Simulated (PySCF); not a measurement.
Someone meant to run WB97X/6-31G in PySCF on B2F3, charge +1, singlet, geometry from GFN2-xTB (a state made from the parent by changing its charge).

Here is a job for PySCF.
```python
from pyscf import gto, scf, dft

mol = gto.Mole()
mol.atom = '''
    F     2.31889706   -0.22164704    0.00422628
    B     1.11909345   -0.10696626    0.00203959
    B    -0.65659603    0.06275939   -0.00119667
    F    -1.18262011    1.22702270    0.11614990
    F    -1.39321996   -0.98081628   -0.12084446
'''
mol.basis = '6-31g'
mol.charge = 1
mol.verbose = 4
mol.build()

mf = dft.RKS(mol)
mf.xc = 'wb97x'
mf.omega = 0
mf.kernel()
```

What the program printed (banner, timings and long lists left out):

```
PySCF version 2.14.0

[INPUT] verbose = 4
[INPUT] num. atoms = 5
[INPUT] num. electrons = 36
[INPUT] charge = 1
[INPUT] spin (= nelec alpha-beta = 2S) = 0
[INPUT] symmetry False subgroup None
[INPUT] Mole.unit = angstrom
[INPUT] Symbol           X                Y                Z      unit          X                Y                Z       unit  Magmom
[INPUT]  1 F      2.318897060000  -0.221647040000   0.004226280000 AA    4.382080354459  -0.418852201921   0.007986511726 Bohr   0.0
[INPUT]  2 B      1.119093450000  -0.106966260000   0.002039590000 AA    2.114780128295  -0.202136935969   0.003854266506 Bohr   0.0
[INPUT]  3 B     -0.656596030000   0.062759390000  -0.001196670000 AA   -1.240786671177   0.118598058845  -0.002261378561 Bohr   0.0
[INPUT]  4 F     -1.182620110000   1.227022700000   0.116149900000 AA   -2.234828117303   2.318736851624   0.219491500396 Bohr   0.0
[INPUT]  5 F     -1.393219960000  -0.980816280000  -0.120844460000 AA   -2.632804155677  -1.853474147715  -0.228362933071 Bohr   0.0

nuclear repulsion = 131.978434108509
number of shells = 25
number of NR pGTOs = 110
number of NR cGTOs = 45
basis = 6-31g
ecp = {}

******** <class 'pyscf.dft.rks.RKS'> ********
method = RKS
initial guess = minao
damping factor = 0
level_shift factor = 0
DIIS = <class 'pyscf.scf.diis.CDIIS'>
diis_start_cycle = 1
diis_space = 8
diis_damp = 0
SCF conv_tol = 1e-09
SCF conv_tol_grad = None
SCF max_cycles = 50
direct_scf = True
direct_scf_tol = 1e-13
XC library pyscf.dft.libxc version 7.1.2
    S. Lehtola, C. Steigemann, M. J. T. Oliveira, and M. A. L. Marques,  SoftwareX 7, 1–5 (2018)
XC functionals = wb97x
    J.-D. Chai and M. Head-Gordon,  J. Chem. Phys. 128, 084106 (2008)
radial grids:
    Treutler-Ahlrichs [JCP 102, 346 (1995); DOI:10.1063/1.469408] (M4) radial grids

becke partition: Becke, JCP 88, 2547 (1988); DOI:10.1063/1.454033
pruning grids: <function nwchem_prune>
grids dens level: 3
symmetrized grids: False
atomic radii adjust function: <function treutler_atomic_radii_adjust>
small_rho_cutoff = 0
Set gradient conv threshold to 3.16228e-05
Initial guess from minao.
tot grids = 70880
init E= -376.776316593354
  HOMO = -0.828979736873899  LUMO = -0.231026171768573  gap/eV = 16.27115
cycle= 1 E= -376.094799782405  delta_E= 0.682  |g|= 1.27  |ddm|= 2.66
  HOMO = -1.10700031528604  LUMO = -0.499419331103213  gap/eV = 16.53312
cycle= 2 E= -376.429590626882  delta_E= -0.335  |g|= 0.518  |ddm|= 1.35
  HOMO = -1.18681943185838  LUMO = -0.434986930197721  gap/eV = 20.45840
cycle= 3 E= -376.47667709916  delta_E= -0.0471  |g|= 0.0675  |ddm|= 0.321
  HOMO = -1.17797580387187  LUMO = -0.405761355275193  gap/eV = 21.01303
cycle= 4 E= -376.478883736849  delta_E= -0.00221  |g|= 0.0138  |ddm|= 0.119
  HOMO = -1.17682059678722  LUMO = -0.405590674715916  gap/eV = 20.98624
cycle= 5 E= -376.478975714855  delta_E= -9.2e-05  |g|= 0.00508  |ddm|= 0.0189
  HOMO = -1.17755233872562  LUMO = -0.405763518646692  gap/eV = 21.00144
cycle= 6 E= -376.478986186535  delta_E= -1.05e-05  |g|= 0.0012  |ddm|= 0.00632
  HOMO = -1.17756441231757  LUMO = -0.405657674537202  gap/eV = 21.00465
cycle= 7 E= -376.47898694555  delta_E= -7.59e-07  |g|= 0.000254  |ddm|= 0.00184
  HOMO = -1.17747562370804  LUMO = -0.405639220517277  gap/eV = 21.00274
cycle= 8 E= -376.478986978961  delta_E= -3.34e-08  |g|= 3.2e-05  |ddm|= 0.000442
  HOMO = -1.17748118755263  LUMO = -0.405639458851768  gap/eV = 21.00288
cycle= 9 E= -376.478986979461  delta_E= -4.99e-10  |g|= 6.67e-06  |ddm|= 6.3e-05
  HOMO = -1.17748025008497  LUMO = -0.405639446189943  gap/eV = 21.00286
Extra cycle  E= -376.478986979482  delta_E= -2.17e-11  |g|= 3.08e-06  |ddm|= 8.34e-06
converged SCF energy = -376.478986979482
```

Task: Diagnose this run.

Result: mf.omega = 0 was set on a range-separated functional. The run ends without an error, but with the wrong result: -376.47899 Eh against -348.82509 Eh for the correct input (-27.65 Eh). Mend: drop the line.
```diff
 mf.xc = 'wb97x'
-mf.omega = 0
 mf.kernel()
```
